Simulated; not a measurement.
`C[Si](O)(S)BF` at its PBE0-D4/def2-TZVP geometry, where that method's forces vanish. The species carries charge 0 and has multiplicity 1.

```xyz
12

C     0.2044   -0.6784   -1.5667
Si    0.0810    0.2622    0.0367
O    -0.0979    1.8848   -0.1850
S     1.9139   -0.2143    1.0677
B    -1.3756   -0.3886    1.2852
F    -1.8426    0.4008    2.2377
H     0.2579   -1.7541   -1.3825
H     1.0954   -0.3863   -2.1286
H    -0.6707   -0.4813   -2.1909
H     0.6230    2.3591   -0.6039
H     1.6128    0.5110    2.1585
H    -1.8015   -1.5149    1.2717
```

Problem. What forces (eV/Å) does ωB97M-V/def2-TZVPP give on these atoms? (Estimate.)

Solution. The program gave:
```
C1  -0.013 -0.008 -0.028
Si2 -0.046 -0.165  0.070
O3   0.030  0.099 -0.039
S4   0.010  0.058  0.055
B5   0.054 -0.222 -0.206
F6  -0.057  0.115  0.129
H7  -0.003  0.069 -0.012
H8  -0.058 -0.018  0.040
H9   0.060 -0.019  0.036
H10 -0.032  0.004  0.018
H11  0.009 -0.049 -0.070
H12  0.045  0.136  0.006
```

Wall-clock times of runs on this molecule (12 atoms): PBE0-D4/def2-TZVPP single point, 1.7 s; PBE0-D4/def2-TZVP relaxation, 25 s. They ran on one NVIDIA H100 GPU, with 2 threads of AMD EPYC 7R13. The hosts and some GPUs were shared, so the times are rough. The program was a development build.
